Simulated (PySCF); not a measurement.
Some computed properties have been withheld. Give your best values.

C6H7F2N.
SMILES: `FC[C@]1(F)CC[C@H]1C#N`

Conformer (atom-mapped SMILES and torsion angles): `[N:1]#[C:2][C@@H:3]1[CH2:4][CH2:5][C@@:6]1([F:7])[CH2:8][F:9]`: C5–C6–C8–F9 52°.

```tsv
property	level	value
point group of the GFN2-xTB geometry	GFN2-xTB	?
rotational constants A, B, C of the GFN2-xTB geometry	GFN2-xTB	2.612, 1.242, 1.126 GHz
dipole moment	PBE0/pcSseg-1	?
HOMO energy	PBE0/pcSseg-1	-9.10 eV
LUMO energy	PBE0/pcSseg-1	0.43 eV
13C chemical shifts (computed TMS as zero) by class	GIAO PBE0/pcSseg-1	?
1H chemical shifts (computed TMS as zero) by class	GIAO PBE0/pcSseg-1	?
isotropic shieldings of nuclei other than C and H, by class	GIAO PBE0/pcSseg-1	-43 (1 N), 350 (1 F), 437 (1 F) ppm
```

Electronic properties: PySCF, gas phase, density fitting.

What are the 1H chemical shifts (computed TMS as zero) by class?

4.69 (1 H), 4.59 (1 H), 3.20 (1 H), 2.88 (1 H), 2.57 (1 H), 2.11 (1 H), 2.01 (1 H) ppm.

Give the dipole moment.

4.04 D.

The 13C chemical shifts (computed TMS as zero) by class?

122.3 (1 C), 93.5 (1 C), 87.4 (1 C), 32.1 (1 C), 31.0 (1 C), 18.1 (1 C) ppm.

The point group of the GFN2-xTB geometry?

C1.

The rotational constants make it an asymmetric top with κ = (2B − A − C)/(A − C) = -0.84, nearer the prolate limit (−1). With B = h/(8π²I), that is 505.379 GHz u Å² over I, the principal moments of inertia are 193.5, 406.9 and 448.8 u Å² (most abundant isotopes). The dipole matches unit charges of opposite sign 0.84 Å apart (1 e·Å = 4.8032 D).

One conformer stands for the species.

Cost: the PBE0/pcSseg-1 NMR shielding run behind this (16 atoms in its input) took 32 s of wall time on one thread (processor not recorded).
